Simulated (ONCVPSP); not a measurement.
# Building the ONCV potential for technetium (Tc) (revPBE, non-relativistic).

- Element: technetium
- Generator: ONCVPSP 4.0.1
- Type: optimised norm-conserving Vanderbilt (ONCV)
- Functional: revPBE
- Relativity: non-relativistic
- Frozen core: [Ar] 3d10 4s2
- Valence charge: 13
- Reference configuration: 4p6 4d5 5s2
- Partial waves: 5s: rc 2.60 bohr, ncon 3, nbas 6, qcut 2.9 1/bohr, 3 projectors, debl 3.5 Ha; 4p: rc 1.75 bohr, ncon 3, nbas 6, qcut 7.8 1/bohr, 2 projectors, debl 2.3 Ha; 4d: rc 1.45 bohr, ncon 4, nbas 8, qcut 5.6 1/bohr, 1 projector; f scattering state at 0.18 Ha: rc 2.10 bohr, ncon 4, nbas 8, qcut 6.1 1/bohr, 2 projectors, debl 0.8 Ha
- Local potential: polynomial inside 1.40 bohr (lpopt 5, dvloc0 0 Ha)
- Core correction: Teter function, parameters optimised by the program

All-electron outer shells of the reference configuration (revPBE, non-relativistic, ld1.x):

| shell | level (eV) | outermost node (bohr) | outermost maximum (bohr) |
| --- | --- | --- | --- |
| 4s | -69.41 | 0.51 | 0.98 |
| 4p | -44.64 | 0.51 | 1.04 |
| 4d | -7.17 | 0.50 | 1.25 |
| 5s | -4.72 | 1.31 | 2.83 |

Task: Does the generator finish with these settings?

Result: No. ONCVPSP 4.0.1 stopped with "ERROR pspot: first pseudo wave function has node, program will stop": the optimised pseudo-wave of the first projector has a node, so the radial equation cannot be inverted for a potential. It happened in the s channel.

Cost: the ONCVPSP run behind this lasted 0.51 s of wall time on one thread (processor not recorded).
